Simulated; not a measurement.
Polarisabilities and homonuclear dispersion coefficients (atomic units). Level of theory: scalar-relativistic Kohn-Sham, exchange-only LDA, spin-unpolarised, spherical densities, finite nucleus; Fermi nuclear charge, rms radius of each element as measured or else 0.836 A^(1/3) + 0.57 fm (a radial shooting solver on a logarithmic mesh with Libxc functionals). Response by self-consistent Sternheimer equations with the Hartree and adiabatic exchange-only LDA kernel, the relativistic mass of each level held fixed and spin-orbit coupling left out. For heavy and open-shell atoms this level of theory can miss by tens of per cent. "Uncoupled" leaves out the induced potential. Quadrupole and octupole values are given only where no p, d or f shell is open.

species      configuration  alpha1 (bohr^3)  alpha1, uncoupled     C6  recommended alpha1
Bk+           [Rn] 5f9 7s1            55.41              105.2  512.1                   -
Pm            [Xe] 4f5 6s2            195.9               1024   3257          200 +/- 20
Ti            [Ar] 3d2 4s2            101.6              203.8   1180           87 +/- 10
Xe2+     [Kr] 4d10 5s2 5p4            13.11              22.15  95.06                   -
Hf3+         [Xe] 4f14 5d1            6.867              10.81  32.11                   -

Recommended values: Schwerdtfeger and Nagle, table of static dipole polarisabilities (2023 update), measured or computed.

Beside tabulated values, note that spin-unpolarised runs miss the spin-polarisation part of the exchange energy of open shells.

Cost: 5 timed runs behind this needed 0.41 to 1.3 s of wall time each (median 0.83 s), on one thread (processor not recorded).
